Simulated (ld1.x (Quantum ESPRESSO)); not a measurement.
Building the PAW potential for Ge (Z = 32) (PBE, scalar-relativistic).

- Element: germanium
- Generator: ld1.x (Quantum ESPRESSO) 7.5
- Type: PAW
- Functional: PBE
- Relativity: scalar-relativistic
- Frozen core: [Ar] 3d10
- Valence charge: 4
- Reference configuration: 4s1.75 4p2.25
- Partial waves: 4s (bound): rcut 1.85, rcutus 1.95 bohr; 4s channel at 3.2 Ry: rcut 1.85, rcutus 1.95 bohr; 4p (bound): rcut 1.75, rcutus 2.45 bohr; 4p channel at 2.7 Ry: rcut 1.75, rcutus 2.45 bohr; 4d channel at -0.15 Ry: rcut 1.95, rcutus 2.30 bohr
- Local potential: all-electron potential smoothed inside 1.45 bohr (lloc = -1)
- Core correction: a·sin(br)/r model core inside 1.10 bohr
- Augmentation charge: BESSEL, radius 1.85 bohr

All-electron outer shells of the reference configuration (PBE, scalar-relativistic, ld1.x):

| shell | level (eV) | outermost node (bohr) | outermost maximum (bohr) |
| --- | --- | --- | --- |
| 3p | -116.08 | 0.23 | 0.54 |
| 3d | -29.76 | – | 0.50 |
| 4s | -11.98 | 0.77 | 1.73 |
| 4p | -4.07 | 0.82 | 2.19 |

Question: Does this generation succeed?

Answer: No. ld1.x (Quantum ESPRESSO) 7.5 stopped with "new_paw_hamiltonian: negative rho": the spherical valence density built from the smooth waves and the augmentation charge turned negative at some radius.

Cost: the calculation behind this lasted 0.12 s of wall time on one thread (processor not recorded).
